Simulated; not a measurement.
**Molecular dynamics of C₂H₉FOSi₂**

The input (input.yaml):

```yaml
crystal:
  periodic: [false, false, false]
  atoms:
    - { symbol: C, position_ang: [-0.237865, -0.718388, 1.907305] }
    - { symbol: Si, position_ang: [0.92733, -0.714812, 0.434449] }
    - { symbol: O, position_ang: [0.691032, -2.103716, -0.554898] }
    - { symbol: Si, position_ang: [0.599762, 1.083577, -0.883312] }
    - { symbol: C, position_ang: [-1.195249, 1.183218, -1.526452] }
    - { symbol: F, position_ang: [-2.171975, 1.106855, -0.513971] }
    - { symbol: H, position_ang: [-0.127032, -1.627767, 2.506687] }
    - { symbol: H, position_ang: [-1.283799, -0.650304, 1.593195] }
    - { symbol: H, position_ang: [-0.03295, 0.133706, 2.562871] }
    - { symbol: H, position_ang: [2.278216, -0.711054, 0.972891] }
    - { symbol: H, position_ang: [0.856416, -2.879146, 0.081707] }
    - { symbol: H, position_ang: [1.463906, 1.053758, -2.041578] }
    - { symbol: H, position_ang: [0.895368, 2.295739, -0.153873] }
    - { symbol: H, position_ang: [-1.323398, 2.132509, -2.093348] }
    - { symbol: H, position_ang: [-1.361663, 0.365124, -2.262273] }
basis:
  gaussian: { orbitals: STO-3G }
hamiltonian:
  xc: pbe0
md:
  timestep: 0.5
  n_steps: 250
  ensemble: nvt_nose_hoover
  temperature: 200.0
  initial_velocities: maxwell_boltzmann
  seed: 942112
scf:
  lower_state_search: "off"
```

Run as:

```bash
$ dft run input.yaml --threads 1 --pin off --max-ram 2048MiB --backend cpu --events-out ev --progress --plain --runs-dir out
```

It starts from a relaxed structure.

Output, in part (one step line in 3, the closing report, with atoms numbered from 0):

```
md step     0: t =     0.00 fs  T =   200.0 K  F+E_penalty+E_count = -22451.61466234 eV  E_kin = 0.336076 eV  conserved = -22451.27858634 eV  (12 SCF iters)
md step     3: t =     1.50 fs  T =   142.4 K  F+E_penalty+E_count = -22451.51594523 eV  E_kin = 0.239339 eV  conserved = -22451.27660972 eV  (19 SCF iters)
md step     6: t =     3.00 fs  T =    95.0 K  F+E_penalty+E_count = -22451.43527527 eV  E_kin = 0.159612 eV  conserved = -22451.27569121 eV  (12 SCF iters)
md step     9: t =     4.50 fs  T =   121.1 K  F+E_penalty+E_count = -22451.48105358 eV  E_kin = 0.203483 eV  conserved = -22451.27766415 eV  (19 SCF iters)
md step    12: t =     6.00 fs  T =    98.0 K  F+E_penalty+E_count = -22451.44177008 eV  E_kin = 0.164733 eV  conserved = -22451.27723676 eV  (19 SCF iters)
md step    15: t =     7.50 fs  T =    51.1 K  F+E_penalty+E_count = -22451.36138657 eV  E_kin = 0.085907 eV  conserved = -22451.27577099 eV  (13 SCF iters)
md step    18: t =     9.00 fs  T =    68.7 K  F+E_penalty+E_count = -22451.39203243 eV  E_kin = 0.115375 eV  conserved = -22451.27705487 eV  (12 SCF iters)
md step    21: t =    10.50 fs  T =    83.4 K  F+E_penalty+E_count = -22451.41636790 eV  E_kin = 0.140118 eV  conserved = -22451.27683219 eV  (12 SCF iters)
md step    24: t =    12.00 fs  T =    94.6 K  F+E_penalty+E_count = -22451.43476443 eV  E_kin = 0.158922 eV  conserved = -22451.27667025 eV  (12 SCF iters)
md step    27: t =    13.50 fs  T =   112.9 K  F+E_penalty+E_count = -22451.46579030 eV  E_kin = 0.189751 eV  conserved = -22451.27720405 eV  (19 SCF iters)
md step    30: t =    15.00 fs  T =   107.0 K  F+E_penalty+E_count = -22451.45508887 eV  E_kin = 0.179791 eV  conserved = -22451.27685946 eV  (19 SCF iters)
md step    33: t =    16.50 fs  T =   102.5 K  F+E_penalty+E_count = -22451.44656973 eV  E_kin = 0.172227 eV  conserved = -22451.27630461 eV  (19 SCF iters)
md step    36: t =    18.00 fs  T =   132.3 K  F+E_penalty+E_count = -22451.49699113 eV  E_kin = 0.222264 eV  conserved = -22451.27718546 eV  (19 SCF iters)
md step    39: t =    19.50 fs  T =   140.9 K  F+E_penalty+E_count = -22451.51095292 eV  E_kin = 0.236695 eV  conserved = -22451.27735598 eV  (19 SCF iters)
md step    42: t =    21.00 fs  T =   109.5 K  F+E_penalty+E_count = -22451.45688610 eV  E_kin = 0.183998 eV  conserved = -22451.27659242 eV  (19 SCF iters)
md step    45: t =    22.50 fs  T =    93.3 K  F+E_penalty+E_count = -22451.42872265 eV  E_kin = 0.156826 eV  conserved = -22451.27610492 eV  (12 SCF iters)
md step    48: t =    24.00 fs  T =   120.1 K  F+E_penalty+E_count = -22451.47428739 eV  E_kin = 0.201872 eV  conserved = -22451.27720884 eV  (19 SCF iters)
md step    51: t =    25.50 fs  T =   115.2 K  F+E_penalty+E_count = -22451.46578497 eV  E_kin = 0.193624 eV  conserved = -22451.27768050 eV  (19 SCF iters)
md step    54: t =    27.00 fs  T =    57.3 K  F+E_penalty+E_count = -22451.36619667 eV  E_kin = 0.096358 eV  conserved = -22451.27589517 eV  (12 SCF iters)
md step    57: t =    28.50 fs  T =    62.1 K  F+E_penalty+E_count = -22451.37417810 eV  E_kin = 0.104362 eV  conserved = -22451.27622841 eV  (12 SCF iters)
md step    60: t =    30.00 fs  T =   108.4 K  F+E_penalty+E_count = -22451.45298126 eV  E_kin = 0.182237 eV  conserved = -22451.27779880 eV  (19 SCF iters)
md step    63: t =    31.50 fs  T =    94.2 K  F+E_penalty+E_count = -22451.42709270 eV  E_kin = 0.158305 eV  conserved = -22451.27665398 eV  (19 SCF iters)
md step    66: t =    33.00 fs  T =    82.5 K  F+E_penalty+E_count = -22451.40619590 eV  E_kin = 0.138659 eV  conserved = -22451.27608971 eV  (12 SCF iters)
md step    69: t =    34.50 fs  T =   111.3 K  F+E_penalty+E_count = -22451.45487731 eV  E_kin = 0.187001 eV  conserved = -22451.27725825 eV  (19 SCF iters)
md step    72: t =    36.00 fs  T =   113.0 K  F+E_penalty+E_count = -22451.45618433 eV  E_kin = 0.189808 eV  conserved = -22451.27679009 eV  (19 SCF iters)
md step    75: t =    37.50 fs  T =   110.6 K  F+E_penalty+E_count = -22451.45114861 eV  E_kin = 0.185925 eV  conserved = -22451.27666112 eV  (13 SCF iters)
md step    78: t =    39.00 fs  T =   113.5 K  F+E_penalty+E_count = -22451.45541630 eV  E_kin = 0.190698 eV  conserved = -22451.27726136 eV  (19 SCF iters)
md step    81: t =    40.50 fs  T =    90.5 K  F+E_penalty+E_count = -22451.41482125 eV  E_kin = 0.152074 eV  conserved = -22451.27632018 eV  (13 SCF iters)
md step    84: t =    42.00 fs  T =    97.1 K  F+E_penalty+E_count = -22451.42504215 eV  E_kin = 0.163238 eV  conserved = -22451.27632077 eV  (12 SCF iters)
md step    87: t =    43.50 fs  T =   130.0 K  F+E_penalty+E_count = -22451.48021438 eV  E_kin = 0.218478 eV  conserved = -22451.27750665 eV  (19 SCF iters)
md step    90: t =    45.00 fs  T =   112.1 K  F+E_penalty+E_count = -22451.44807404 eV  E_kin = 0.188309 eV  conserved = -22451.27694645 eV  (19 SCF iters)
md step    93: t =    46.50 fs  T =    80.0 K  F+E_penalty+E_count = -22451.39213528 eV  E_kin = 0.134449 eV  conserved = -22451.27594464 eV  (12 SCF iters)
md step    96: t =    48.00 fs  T =   100.0 K  F+E_penalty+E_count = -22451.42555128 eV  E_kin = 0.168092 eV  conserved = -22451.27676879 eV  (19 SCF iters)
md step    99: t =    49.50 fs  T =   119.5 K  F+E_penalty+E_count = -22451.45741013 eV  E_kin = 0.200757 eV  conserved = -22451.27736512 eV  (19 SCF iters)
md step   102: t =    51.00 fs  T =    95.3 K  F+E_penalty+E_count = -22451.41467582 eV  E_kin = 0.160186 eV  conserved = -22451.27660804 eV  (19 SCF iters)
md step   105: t =    52.50 fs  T =    78.9 K  F+E_penalty+E_count = -22451.38537865 eV  E_kin = 0.132543 eV  conserved = -22451.27605925 eV  (19 SCF iters)
md step   108: t =    54.00 fs  T =   108.1 K  F+E_penalty+E_count = -22451.43392926 eV  E_kin = 0.181605 eV  conserved = -22451.27679765 eV  (19 SCF iters)
md step   111: t =    55.50 fs  T =   132.3 K  F+E_penalty+E_count = -22451.47354397 eV  E_kin = 0.222365 eV  conserved = -22451.27737880 eV  (19 SCF iters)
md step   114: t =    57.00 fs  T =   109.5 K  F+E_penalty+E_count = -22451.43269951 eV  E_kin = 0.184040 eV  conserved = -22451.27663319 eV  (19 SCF iters)
md step   117: t =    58.50 fs  T =    88.6 K  F+E_penalty+E_count = -22451.39550799 eV  E_kin = 0.148844 eV  conserved = -22451.27604174 eV  (12 SCF iters)
md step   120: t =    60.00 fs  T =   107.6 K  F+E_penalty+E_count = -22451.42675880 eV  E_kin = 0.180757 eV  conserved = -22451.27683474 eV  (19 SCF iters)
md step   123: t =    61.50 fs  T =   117.2 K  F+E_penalty+E_count = -22451.44118988 eV  E_kin = 0.196954 eV  conserved = -22451.27682958 eV  (19 SCF iters)
md step   126: t =    63.00 fs  T =   115.0 K  F+E_penalty+E_count = -22451.43511819 eV  E_kin = 0.193180 eV  conserved = -22451.27633798 eV  (19 SCF iters)
md step   129: t =    64.50 fs  T =   128.8 K  F+E_penalty+E_count = -22451.45697848 eV  E_kin = 0.216392 eV  conserved = -22451.27692265 eV  (19 SCF iters)
md step   132: t =    66.00 fs  T =   127.5 K  F+E_penalty+E_count = -22451.45242659 eV  E_kin = 0.214182 eV  conserved = -22451.27668402 eV  (19 SCF iters)
md step   135: t =    67.50 fs  T =   126.3 K  F+E_penalty+E_count = -22451.44797476 eV  E_kin = 0.212262 eV  conserved = -22451.27619421 eV  (19 SCF iters)
md step   138: t =    69.00 fs  T =   146.5 K  F+E_penalty+E_count = -22451.48079330 eV  E_kin = 0.246118 eV  conserved = -22451.27743062 eV  (19 SCF iters)
md step   141: t =    70.50 fs  T =   112.8 K  F+E_penalty+E_count = -22451.42133323 eV  E_kin = 0.189590 eV  conserved = -22451.27675458 eV  (19 SCF iters)
md step   144: t =    72.00 fs  T =    71.6 K  F+E_penalty+E_count = -22451.34911751 eV  E_kin = 0.120386 eV  conserved = -22451.27521660 eV  (12 SCF iters)
md step   147: t =    73.50 fs  T =   115.0 K  F+E_penalty+E_count = -22451.42222204 eV  E_kin = 0.193262 eV  conserved = -22451.27698526 eV  (19 SCF iters)
md step   150: t =    75.00 fs  T =   133.4 K  F+E_penalty+E_count = -22451.45148151 eV  E_kin = 0.224184 eV  conserved = -22451.27761025 eV  (19 SCF iters)
md step   153: t =    76.50 fs  T =    85.8 K  F+E_penalty+E_count = -22451.36751268 eV  E_kin = 0.144180 eV  conserved = -22451.27558172 eV  (12 SCF iters)
md step   156: t =    78.00 fs  T =   101.9 K  F+E_penalty+E_count = -22451.39357041 eV  E_kin = 0.171216 eV  conserved = -22451.27614155 eV  (12 SCF iters)
md step   159: t =    79.50 fs  T =   147.8 K  F+E_penalty+E_count = -22451.46995349 eV  E_kin = 0.248348 eV  conserved = -22451.27771294 eV  (19 SCF iters)
md step   162: t =    81.00 fs  T =   123.0 K  F+E_penalty+E_count = -22451.42429322 eV  E_kin = 0.206631 eV  conserved = -22451.27626855 eV  (19 SCF iters)
md step   165: t =    82.50 fs  T =   104.2 K  F+E_penalty+E_count = -22451.39062255 eV  E_kin = 0.175177 eV  conserved = -22451.27604707 eV  (19 SCF iters)
md step   168: t =    84.00 fs  T =   117.0 K  F+E_penalty+E_count = -22451.41061534 eV  E_kin = 0.196646 eV  conserved = -22451.27656138 eV  (19 SCF iters)
md step   171: t =    85.50 fs  T =   126.3 K  F+E_penalty+E_count = -22451.42384284 eV  E_kin = 0.212153 eV  conserved = -22451.27651371 eV  (19 SCF iters)
md step   174: t =    87.00 fs  T =   134.7 K  F+E_penalty+E_count = -22451.43566715 eV  E_kin = 0.226407 eV  conserved = -22451.27643837 eV  (19 SCF iters)
md step   177: t =    88.50 fs  T =   140.7 K  F+E_penalty+E_count = -22451.44374980 eV  E_kin = 0.236430 eV  conserved = -22451.27703407 eV  (19 SCF iters)
md step   180: t =    90.00 fs  T =   117.6 K  F+E_penalty+E_count = -22451.40174939 eV  E_kin = 0.197653 eV  conserved = -22451.27615023 eV  (19 SCF iters)
md step   183: t =    91.50 fs  T =   112.1 K  F+E_penalty+E_count = -22451.39049987 eV  E_kin = 0.188418 eV  conserved = -22451.27616066 eV  (19 SCF iters)
md step   186: t =    93.00 fs  T =   128.3 K  F+E_penalty+E_count = -22451.41597533 eV  E_kin = 0.215664 eV  conserved = -22451.27653467 eV  (19 SCF iters)
md step   189: t =    94.50 fs  T =   130.2 K  F+E_penalty+E_count = -22451.41722428 eV  E_kin = 0.218855 eV  conserved = -22451.27695014 eV  (19 SCF iters)
md step   192: t =    96.00 fs  T =    97.7 K  F+E_penalty+E_count = -22451.35923618 eV  E_kin = 0.164090 eV  conserved = -22451.27575641 eV  (19 SCF iters)
md step   195: t =    97.50 fs  T =   108.6 K  F+E_penalty+E_count = -22451.37596611 eV  E_kin = 0.182538 eV  conserved = -22451.27575324 eV  (19 SCF iters)
md step   198: t =    99.00 fs  T =   159.5 K  F+E_penalty+E_count = -22451.46077152 eV  E_kin = 0.267958 eV  conserved = -22451.27752143 eV  (19 SCF iters)
md step   201: t =   100.50 fs  T =   135.9 K  F+E_penalty+E_count = -22451.41762037 eV  E_kin = 0.228348 eV  conserved = -22451.27665087 eV  (19 SCF iters)
md step   204: t =   102.00 fs  T =    93.4 K  F+E_penalty+E_count = -22451.34272685 eV  E_kin = 0.156963 eV  conserved = -22451.27501764 eV  (12 SCF iters)
md step   207: t =   103.50 fs  T =   133.8 K  F+E_penalty+E_count = -22451.41052471 eV  E_kin = 0.224801 eV  conserved = -22451.27683082 eV  (19 SCF iters)
md step   210: t =   105.00 fs  T =   143.8 K  F+E_penalty+E_count = -22451.42546925 eV  E_kin = 0.241623 eV  conserved = -22451.27740531 eV  (19 SCF iters)
md step   213: t =   106.50 fs  T =    93.8 K  F+E_penalty+E_count = -22451.33726569 eV  E_kin = 0.157693 eV  conserved = -22451.27506088 eV  (12 SCF iters)
md step   216: t =   108.00 fs  T =   116.0 K  F+E_penalty+E_count = -22451.37439434 eV  E_kin = 0.194875 eV  conserved = -22451.27664021 eV  (19 SCF iters)
md step   219: t =   109.50 fs  T =   129.1 K  F+E_penalty+E_count = -22451.39449776 eV  E_kin = 0.216987 eV  conserved = -22451.27668608 eV  (19 SCF iters)
md step   222: t =   111.00 fs  T =   116.6 K  F+E_penalty+E_count = -22451.37028486 eV  E_kin = 0.195938 eV  conserved = -22451.27544356 eV  (12 SCF iters)
md step   225: t =   112.50 fs  T =   152.4 K  F+E_penalty+E_count = -22451.42959894 eV  E_kin = 0.256159 eV  conserved = -22451.27659850 eV  (19 SCF iters)
md step   228: t =   114.00 fs  T =   164.6 K  F+E_penalty+E_count = -22451.44824208 eV  E_kin = 0.276658 eV  conserved = -22451.27726491 eV  (19 SCF iters)
md step   231: t =   115.50 fs  T =   122.5 K  F+E_penalty+E_count = -22451.37313811 eV  E_kin = 0.205774 eV  conserved = -22451.27518532 eV  (19 SCF iters)
md step   234: t =   117.00 fs  T =   147.1 K  F+E_penalty+E_count = -22451.41391582 eV  E_kin = 0.247169 eV  conserved = -22451.27646090 eV  (19 SCF iters)
md step   237: t =   118.50 fs  T =   163.7 K  F+E_penalty+E_count = -22451.44044683 eV  E_kin = 0.275059 eV  conserved = -22451.27743552 eV  (19 SCF iters)
md step   240: t =   120.00 fs  T =   101.8 K  F+E_penalty+E_count = -22451.33260588 eV  E_kin = 0.171076 eV  conserved = -22451.27547082 eV  (12 SCF iters)
md step   243: t =   121.50 fs  T =    85.2 K  F+E_penalty+E_count = -22451.30321699 eV  E_kin = 0.143120 eV  conserved = -22451.27523502 eV  (12 SCF iters)
md step   246: t =   123.00 fs  T =   133.0 K  F+E_penalty+E_count = -22451.38380481 eV  E_kin = 0.223492 eV  conserved = -22451.27694491 eV  (19 SCF iters)
md step   249: t =   124.50 fs  T =   136.7 K  F+E_penalty+E_count = -22451.38789329 eV  E_kin = 0.229717 eV  conserved = -22451.27670479 eV  (19 SCF iters)
md step   250: t =   125.00 fs  T =   126.3 K  F+E_penalty+E_count = -22451.36931762 eV  E_kin = 0.212194 eV  conserved = -22451.27623760 eV  (19 SCF iters)
Total energy: -22451.36933811 eV, -825.0726050908 hartree
Atom 0 at    -0.113781    -0.623342     1.979014 Å, force     0.146967    -2.254990    -1.389859 eV/Å
Atom 1 at     0.948238    -0.737899     0.443536 Å, force    -0.645835     0.473740    -1.364612 eV/Å
Atom 2 at     0.524300    -2.090099    -0.599378 Å, force    -0.015032     1.830348     0.155022 eV/Å
Atom 3 at     0.599497     1.114472    -0.834065 Å, force     0.755073    -1.570999     0.057587 eV/Å
Atom 4 at    -1.147139     1.215371    -1.514022 Å, force    -0.275488     1.588008    -0.098773 eV/Å
Atom 5 at    -2.201776     0.978703    -0.623232 Å, force    -0.113553    -0.287086     0.278169 eV/Å
Atom 6 at     0.051960    -1.563341     2.513692 Å, force    -0.269150     0.206663     0.490131 eV/Å
Atom 7 at    -1.145084    -0.600264     1.656271 Å, force    -0.617235     0.121727     0.173897 eV/Å
Atom 8 at     0.092914     0.201254     2.604461 Å, force     0.418572     1.283311     0.938515 eV/Å
Atom 9 at     2.313811    -0.790801     0.876251 Å, force     0.491743    -0.215966     0.088211 eV/Å
Atom 10 at     0.780424    -2.878821    -0.052236 Å, force     0.329113    -1.170395     0.742425 eV/Å
Atom 11 at     1.501515     1.105089    -1.978195 Å, force    -0.198398     0.219024     0.234051 eV/Å
Atom 12 at     0.826186     2.255437    -0.031784 Å, force     0.249032     0.805851     0.349055 eV/Å
Atom 13 at    -1.243063     2.273369    -1.889513 Å, force    -0.097887    -0.492492    -0.069403 eV/Å
Atom 14 at    -1.232519     0.576657    -2.395229 Å, force    -0.157921    -0.536743    -0.584417 eV/Å
Dipole moment:     0.261196    -0.062393     0.133928 e Å
```

All steps were run. The conserved energy stayed within 0.25 meV per atom of its start (net change 0.16 meV per atom), so the integration is sound. The mean temperature of the second half is 38 % below the set value. A run of 0.12 ps of so small a system gives no equilibrium averages. Limits of this set-up: minimal basis.

The same pairs are bonded in the first frame and the last. Pairs count as bonded within 1.25 times the sum of covalent radii (0.12 Å more for H–H).

Last frame:

```xyz
15
Properties=species:S:1:pos:R:3
C -0.114 -0.623 1.979
Si 0.948 -0.738 0.444
O 0.524 -2.090 -0.599
Si 0.600 1.115 -0.834
C -1.147 1.215 -1.514
F -2.202 0.979 -0.623
H 0.052 -1.563 2.514
H -1.145 -0.600 1.656
H 0.093 0.201 2.604
H 2.314 -0.791 0.876
H 0.780 -2.879 -0.052
H 1.502 1.105 -1.978
H 0.826 2.255 -0.032
H -1.243 2.273 -1.889
H -1.232 0.577 -2.395
```

The run took 12 min on 1 thread of Arm Neoverse V1, on a shared host, peak memory 0.11 GiB.
